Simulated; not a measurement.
Consider the formal loss of a carbene: `C[SiH2][O][ZnH]` → `[CH2]` (triplet) + `[SiH3][O][ZnH]`.

Gas-phase electronic energies from the program, PBE0-D4/def2-TZVP geometries. CCSD(T)/CBS adds triple-zeta CCSD(T) − MP2 to the extrapolated MP2 energy (def2 sets, frozen cores). This one scheme is used for every species. Functionals use def2-TZVPP. Triplets are unrestricted, without spin–orbit coupling. Scalar relativity is left out up to krypton. Each species was taken in one conformer, which may not be the lowest.

`C[SiH2][O][ZnH]`:

```xyz
10

C    -1.547   -0.037    0.876
Si   -0.130   -0.599   -0.195
O     1.005    0.559   -0.287
Zn    2.545    1.072   -0.974
H    -2.312   -0.817    0.938
H    -1.206    0.187    1.889
H    -2.012    0.863    0.466
H    -0.647   -0.938   -1.556
H     0.446   -1.855    0.376
H     3.859    1.564   -1.532
```

`[CH2]` (triplet):

Z-matrix (Å, degrees):
```
C
H 1 1.079
H 1 1.079 2 134.9
```

`[SiH3][O][ZnH]`:

```xyz
7

Si    0.862    0.597   -0.473
O    -0.145   -0.593   -0.044
Zn   -1.556   -1.200    0.823
H     0.121    1.781   -0.999
H     1.788    0.120   -1.536
H     1.683    1.060    0.684
H    -2.753   -1.766    1.545
```

Task: Is it downhill or uphill in electronic energy at CCSD(T)/CBS, and by how much? (An estimate is asked.)

Result: Computed: Uphill: ΔE = +5.01 eV.

Task: What do these levels give: revPBE-D4, MP2/def2-SVP, MP2/def2-TZVPP, CCSD/def2-TZVPP, HF/def2-QZVPP, HF/CBS(def2)? (Best estimate.)

Result: Computed: revPBE-D4 4.94, MP2/def2-SVP 4.83, MP2/def2-TZVPP 5.03, CCSD/def2-TZVPP 4.76, HF/def2-QZVPP 3.42, HF/CBS(def2) 3.42 eV.

Largest T1 diagnostic among the species: 0.016.

In def2-TZVPP, CCSD(T) changes the Hartree–Fock value by +1.46 eV (the triples alone add +0.12 eV) and MP2 by +1.60 eV. From PBE to PBE0 (25 % exact exchange), in def2-TZVPP and without D4, ΔE moves by −0.08 eV.

Wall times of runs on species here (3 to 10 atoms): CCSD(T)/def2-SVP single point, 0.46 s on 2 threads; CCSD(T)/def2-TZVPP single point, 1 s on 2 threads; CCSD(T)/def2-QZVPP single point, 5.5 s on 2 threads; PBE0-D4/def2-TZVP vibrational analysis (3 runs), 1.9 s to 2.3 min each on 2 to 4 threads, plus one NVIDIA H100 GPU for one of the runs. The processor was AMD EPYC 7R13 (where recorded). Some hosts and some GPUs were shared, and the program was a development build.
